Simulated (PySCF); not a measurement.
Here is a job for PySCF.
```python
from pyscf import gto, scf

mol = gto.M(
    atom='''
Ge   -0.000000   -0.000000   -0.334773
O     0.000000    0.000000    1.339094
''',
    basis='6-311g**',
    charge=0,
    spin=2,
    verbose=4,
)

mf = scf.UHF(mol)
mf.kernel()
mf.analyze()
```

Q: What does this run give for the number of basis functions, HOMO energy, total energy, dipole moment, <S^2>?

A: 
| Property | Value |
|---|---|
| number of basis functions | 62 |
| HOMO energy | -7.33 eV |
| total energy | -2150.0872 Eh |
| dipole moment | 2.40 D |
| <S^2> | 2.038 |

These values belong to the state on which the SCF converged, which isn't shown to be the lowest.
